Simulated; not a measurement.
A set of 12 reactions (group exchange), with CCSD(T)/CBS values in kJ/mol:

| reaction | ΔE |
| --- | --- |
| `C=C[Te][SiH3]` + `C[SiH3]` → `C[SiH2][Te][SiH3]` + `C=C` | -102.4 |
| `CC(C)[O][Al]([F])[Cl]` + `CCC` → `CC(C)[O][Al]([Cl])[CH](C)C` + H–F | 195.1 |
| `[CH3][GaH]/[N]=C\[SiH3]` + `C=O` → `[CH3][GaH][CH]=O` + `N=C[SiH3]` | 58.2 |
| `CO[CH2][AlH][F]` + SiH₄ → `CO[CH2][AlH][SiH3]` + H–F | 185.3 |
| `[OH][Zr]([OH])([OH])[Cl]` + `Cc1ccccc1` → `[OH][Zr]([OH])([Cl])[c]1ccccc1` + CH₃OH | 229.2 |
| `[OH][Ge]([OH])([OH])[SiH3]` + GeH₄ → `[OH][Ge]([OH])([SiH3])[GeH3]` + H₂O | 25.0 |
| `C[SiH2]OC(C)=O` + `[Cl][SnH]([Cl])[Cl]` → `[CH3][Sn]([Cl])([Cl])[Cl]` + `CC(=O)O[SiH3]` | -3.9 |
| `[CH3][Al]([F])[SiH2]F` + `N#CC(O)S` → `[CH3][Al]([F])[C]#N` + `OC(S)[SiH2]F` | -104.7 |
| `C#C[SiH](C)Cl` + SiH₄ → `C#C[SiH]([SiH3])Cl` + CH₄ | 5.5 |
| `CC([SeH])[TeH]` + CH₃NH₂ → `NC[TeH]` + `CC[SeH]` | 2.9 |
| `CC(C)F` + `BOCC` → `BOC(C)C` + `CCF` | 2.3 |
| `[CH3][Al]([CH3])[OH]` + `BC` → `B[CH2][Al]([CH3])[CH3]` + H₂O | 100.3 |

Gas-phase electronic energies from the program, PBE0-D4/def2-TZVP geometries. CCSD(T)/CBS is the MP2 limit (def2-TZVPP, def2-QZVPP) plus CCSD(T) − MP2 in def2-TZVPP, frozen cores. This one scheme is used for every species. DFT in def2-TZVPP. B3LYP here is the variant with VWN-RPA as its local correlation; programs differ in this. Elements past krypton have def2 core potentials. For Ga, Ge, Se, Sn, Te, Zr outer-core shells are correlated without core-valence functions, which leaves a few kJ/mol of doubt a bond. Scalar relativity is left out up to krypton. One conformer a species, not always the lowest.

Task: Give the mean, mean absolute and largest difference (level minus CCSD(T)/CBS, kJ/mol) for: PBE-D4, B3LYP-D4, ωB97X-V, ωB97M-V, PBE, r2SCAN, PBE0, B3LYP, HF/def2-TZVPP, SCS-MP2/def2-TZVPP, CCSD/def2-TZVPP, MP2/def2-QZVPP, MP2/CBS(def2), CCSD/CBS(def2). (Best estimate.)

Result: the program gave:
```csv
level,mean,mean absolute,largest
PBE-D4,-3.3,9.3,27.4
B3LYP-D4,2.0,4.1,9.5
ωB97X-V,3.0,4.9,10.0
ωB97M-V,2.0,4.4,8.4
PBE,-1.0,8.3,29.6
r2SCAN,3.0,5.2,11.4
PBE0,-0.3,6.4,22.2
B3LYP,5.6,8.8,17.7
HF/def2-TZVPP,10.5,14.0,33.7
SCS-MP2/def2-TZVPP,4.3,5.6,14.2
CCSD/def2-TZVPP,2.5,3.8,7.7
MP2/def2-QZVPP,1.7,3.9,9.6
MP2/CBS(def2),1.0,4.1,8.4
CCSD/CBS(def2),1.4,2.4,5.4
```

The largest T1 diagnostic in the set is 0.016, for `[OH][Zr]([OH])([OH])[Cl]` (customary mark 0.02).

CCSD(T)/CBS is a level of theory with its own doubt, and the functionals carry their triple-zeta basis error, so these figures describe this set and don't rank the functionals.

Wall times of runs on species here (2 to 23 atoms): PBE-D4/def2-TZVPP single point (45 runs), 0.2 to 12 s each on 2 to 6 threads, plus one NVIDIA H100 GPU for 7 of the runs; B97M-V/def2-TZVPP single point (34 runs), 0.45 to 22 s each on 2 to 6 threads, plus one NVIDIA H100 GPU for 3 of the runs; MP2/def2-QZVPP single point (35 runs), 4.6 to 45 s each on 2 to 6 threads, plus one NVIDIA H100 GPU for 8 of the runs; PBE0-D4/def2-TZVP vibrational analysis (32 runs), 0.8 s to 5.1 min each on 2 to 4 threads, plus one NVIDIA H100 GPU for one of the runs. They ran on various AMD EPYC, Arm Neoverse and Intel Xeon processors (where recorded). Some hosts and some GPUs were shared, and the program was a development build.
